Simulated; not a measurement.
The numbers below are computed, except where a source is named.
Question: Level of theory: Dirac Kohn-Sham, PBE, spin-unpolarised, spherical densities, point nucleus (a radial shooting solver on a logarithmic mesh with Libxc functionals). Each species is in its NIST ground configuration. Rank Li, Fr, Cs, K, Rb by mean radius of the outermost orbital (bohr), largest first.

Answer: Cs 5.69, Fr 5.52, Rb 5.25, K 5.01, Li 3.91.

Timing: 10 timed runs behind this took 0.04 to 0.29 s of wall time each (median 0.15 s), on one thread (processor not recorded).
